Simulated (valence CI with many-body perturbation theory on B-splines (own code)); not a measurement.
Values are calculated unless marked as measured or tabulated.
## Db XLII: what the settings do

Method: configuration interaction combined with many-body perturbation theory (CI+MBPT): four valence electrons over a frozen Dirac-Fock core [Kr] 4d10 4f14, a basis of 6 s, 6 p, 5 d, 3 f, 1 g functions for each j, with the one-electron correlation potential Σ1, the two-electron term Σ2, the three-electron term Σ3, Breit, model QED; selected CI, second order for the rest, scaled by the run's own slope (own B-spline code, finite nucleus).

The last digits are not significant, and no measured levels were compared; by estimate large intervals hold to a few tenths of a per cent, small ones and those within an open d or f shell to about a per cent. The list stops below the first excitations out of the core. The start configuration was taken from a lighter ion of the sequence.

The reference run has the lowest level (5s^2 5p1/2^2) J=0 and an ionisation energy of 1735.12 eV. Its largest variational space holds 6131 state functions.

Levels are named by their leading jj configuration (3d3/2^4 stands for four electrons in 3d with j = 3/2), which in mixed levels can hold well under half, so a name can repeat and another be missing.

Changed runs:
A. box radius (bohr) 3.5554 → 5.03
B. size limit of the variational space 10000 → 1500; second order for the rest on → off
C. highest l with Σ1, explicit Σ2 and valence Breit (higher l get mean screening factors) 3 → 2
D. start configuration 5s2 5p2 → 5s4 (bad on purpose)

Excitation energies of the reference run in cm⁻¹, and shifts in cm⁻¹:

```csv
Level,Reference,A,B,C
(5s^2 5p1/2 5p3/2) J=1,1369530,-0.7,+136,-12
(5s^2 5p1/2 5p3/2) J=2,1395570,-0.7,+162,+10
(5s 5p1/2^2 5p3/2) J=2,2140870,-1.7,+379,-13
(5s 5p1/2^2 5p3/2) J=1,2227810,-1.7,+184,+14
Ionisation energy (eV),1735.12,-0.001,0,-0.0051
```

Run D: It gave no result: a shell was given more electrons than it holds. The program said: "a valence shell holds more than 4l+2 electrons".

Cost: 4 of the runs behind this took 46 to 60 s of wall time each, on one thread of Arm Neoverse V2. The hosts were shared with other jobs.
